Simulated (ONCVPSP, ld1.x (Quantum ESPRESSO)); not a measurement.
## Pseudopotentials across the periodic table

Generated with ld1.x 7.5 (TM, RRKJ, ultrasoft, PAW), atompaw 4.2 or ONCVPSP 4.0.1. The cutoff is in Ry: for ld1.x and atompaw files where the sum of valence levels is converged to 10 mRy in a Bessel basis, for ONCV files where the hardest occupied wave has 1 mHa per electron of residual kinetic energy. The error is the largest all-electron minus pseudo excitation energy over each file’s own test configurations (ionisations up to +4, promotions, holes and added fractions of an electron), all of which were solved. The labels leave out finer settings (local radius, basis sizes, second energies), which also bear on the numbers. Spin-polarised tests are not counted. The rows are a selection from randomly drawn settings: files with unsolved tests, undetermined cutoffs or missed reference levels are left out.

A true bound ghost makes a file unfit for plane-wave use even where its test errors are small: the radial tests pick states by their node count and pass the ghost by.

```tsv
element	potential	cutoff (Ry)	largest error (meV)	bound ghosts
Mg	ONCV, LDA (Perdew-Zunger), scalar-relativistic, rc 1.15/1.25 (sp), local smoothed, core correction yes, reference 2s2 2p6 3s2, qcut 13.1/12.8, projectors 2/2	113	-1.6	none
Sc	ONCV, LDA (Perdew-Wang 92), scalar-relativistic, rc 1.90/1.25/1.65/1.80 (spdf), local smoothed, core correction no, reference 3s2 3p6 3d1 4s2, qcut 4.9/7.4/10.2/6.7, projectors 2/2/2/2	68	+29	none
Cr	ONCV, LDA (Perdew-Zunger), scalar-relativistic, rc 1.15/1.25/2.10 (spd), local smoothed, core correction yes, reference 3s2 3p6 3d4, qcut 11.7/11.3/7, projectors 1/2/2	101	-307	none
Sr	ONCV, PBEsol, fully relativistic, rc 2.25/1.95/2.20 (spd), local smoothed, core correction no, reference 4s2 4p6 5s2, qcut 5.3/8.8/5, projectors 2/1/1	39	-5.3	none
Pt	ultrasoft, BLYP, scalar-relativistic, rc 2.35/3.30/2.00 (spd), local smoothed, core correction yes, reference 5d9 6s0 6p0	30	-210	none
Hg	ONCV, PBE, scalar-relativistic, rc 2.35/2.25/1.45 (spd), local smoothed, core correction no, reference 5d10 6s2, qcut 3/4.1/7.4, projectors 2/2/2	43	-24	s
Np	ONCV, PBEsol, scalar-relativistic, rc 2.35/2.35/3.20/1.55 (spdf), local smoothed, core correction yes, reference 5f4 6s2 6p6 6d1 7s1, qcut 4.4/4.6/6/11.9, projectors 3/2/2/1	99	-19	none
```

Question: Fill in the row for Co: ONCV, PBEsol, fully relativistic, rc 1.25/1.20/1.10 (spd), local smoothed, core correction no, reference 3s2 3p6 3d7 4s2, qcut 7.5/14.1/11.2, projectors 3/2/2.

Answer: cutoff 117 Ry, largest error -5.9 meV, bound ghosts: none.

Question: Fill in the row for Rb: TM, LDA (PZ), fully relativistic, rc 3.35/3.85/3.35 (spd), local smoothed, core correction no, reference 5s1 5p0.

Answer: cutoff 6 Ry, largest error +68 meV, bound ghosts: none.

Run times: 9 timed runs behind this took 1.8 to 6.1 s of wall time each (median 3.5 s), on one thread (processor not recorded).
